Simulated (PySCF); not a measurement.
These are PySCF with ωB97X-D3(BJ)/def2-TZVP values and carry that method's errors. All species are isolated molecules in the gas phase. Delta-SCF ions had no search for a lower state. Excitations are Tamm–Dancoff values on a coarser integration grid. The basis has no diffuse functions, so Rydberg states are missing or too high.

Reference species (SMILES): `BrC(Br)(Br)Br` (neutral, multiplicity 1).

The S1 excitation (TDA) comes out as 5.04 eV, the HOMO–LUMO gap is 10.44 eV and the HOMO is -10.64 eV. The vertical ionisation energy (Delta-SCF) is 10.66 eV.

Changed species: `BrC(Br)Br` (1 of 4 Br replaced by H; the reference has 0 of 4 Br replaced by H).

Predict the effect on the S1 excitation (TDA), HOMO–LUMO gap, HOMO and vertical ionisation energy (Delta-SCF).

the S1 excitation (TDA) increases by 0.39 eV, to 5.43 eV; the HOMO–LUMO gap goes up by 0.54 eV, to 10.98 eV; the HOMO goes up by 0.14 eV, to -10.50 eV; the vertical ionisation energy (Delta-SCF) falls by 0.04 eV, to 10.62 eV.
